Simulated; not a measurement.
A small benchmark: atomisation enthalpy at 298 K

10 molecules holding an element past argon; the atomisation enthalpy at 298 K in kJ/mol, computed less measured. Shapes, held fixed at every level: PBE0-D4/def2-TZVP. Flexible molecules stand in one conformer, not always the lowest. Thermal terms are harmonic and unscaled (PBE0-D4/def2-TZVP); the spin-orbit lowering of the free atoms is taken from their spectra. Programs: an electronic-structure code. Measured values: Active Thermochemical Tables, CRC Handbook of Chemistry and Physics, NIST-JANAF tables.

Levels: A = PBE-D4/def2-TZVPP; B = r2SCAN-D4/def2-TZVPP; C = B3LYP-D4/def2-TZVPP.

| molecule | from tabulated heats | A | B | C |
| --- | --- | --- | --- | --- |
| CuF (fluorocopper) | 430 | -13 | -28 | -45 |
| HI (SMILES I) | 298 | -6 | -8 | -9 |
| BBrF2 (SMILES FB(F)Br) | 1661 | +57 | +23 | -17 |
| CBr2ClF (dibromochlorofluoromethane) | 1329 | +100 | +18 | -41 |
| CH2BrCl (SMILES ClCBr) | 1431 | +46 | +7 | -16 |
| CH2I2 (diiodomethane) | 1247 | +44 | -1 | -12 |
| SiH3I (SMILES [SiH3]I) | 1213 | -16 | +3 | -2 |
| C3H5Br (SMILES C=CCBr) | 3307 | +85 | +9 | -3 |
| C3H6I2 (1,2-diiodopropane) | 3637 | +81 | -3 | -23 |
| C4H9I (SMILES CC(C)(C)I) | 5008 | +81 | -1 | -15 |

Problem. Sum up the errors.

Solution. 
| level | kind | mean error | mean absolute error | worst case |
| --- | --- | --- | --- | --- |
| PBE-D4/def2-TZVPP | GGA | +45.9 | 52.9 | CBr2ClF |
| r2SCAN-D4/def2-TZVPP | meta-GGA | +1.9 | 10.1 | CuF |
| B3LYP-D4/def2-TZVPP | global hybrid | -18.3 | 18.3 | CuF |

On this set r2SCAN-D4/def2-TZVPP has the smallest mean absolute error and PBE-D4/def2-TZVPP the largest. PBE-D4/def2-TZVPP is too high in 7 of 10; B3LYP-D4/def2-TZVPP is too low in 10 of 10. The heats of CuF (fluorocopper), C3H5Br (allyl bromide), C3H6I2 (1,2-diiodopropane), C4H9I (tert-butyl iodide) come from older tables and can be uncertain by 10 kJ/mol or more. The molecules' own spin-orbit lowering is left out, so errors for iodides read a little too negative. Heats of the atoms come from ATcT where it has them, that of boron, 570 kJ/mol, from recent work. With so many references in doubt the order of the levels isn't settled. The tabulated values of BBrF2, CH2I2, SiH3I are in doubt (older tables, estimates, or at odds with other calculations) and kept here. Over the 7 molecules whose values aren't doubted the mean absolute errors are A 58.9; B 10.6; C 21.7. For atoms past krypton def2 sets carry core potentials with scalar relativity. Relativity is left out for Br, Cu. The set is small.

Wall time of the runs with 2 to 14 atoms in the input: PBE-D4/def2-TZVPP single point (10 runs), 0.4 to 7 s each on 2 to 4 threads, plus one NVIDIA H100 GPU for 2 of the runs; B3LYP-D4/def2-TZVPP single point (10 runs), 0.4 to 9.5 s each on 2 to 4 threads, plus one NVIDIA H100 GPU for 2 of the runs; r2SCAN-D4/def2-TZVPP single point (10 runs), 0.8 to 4.4 s each on 2 to 4 threads, plus one NVIDIA H100 GPU for 2 of the runs; PBE0-D4/def2-TZVP vibrational analysis (10 runs), 3.6 s to 2.3 min each on 2 to 4 threads, plus one NVIDIA H100 GPU for 2 of the runs. They ran on 2 to 4 threads of various AMD EPYC, Arm Neoverse and Intel Xeon processors (where recorded), plus one NVIDIA H100 GPU for 8 of the runs. This isn't a like-for-like benchmark. Some hosts and some GPUs were shared, so the times are rough. The program was a development build.
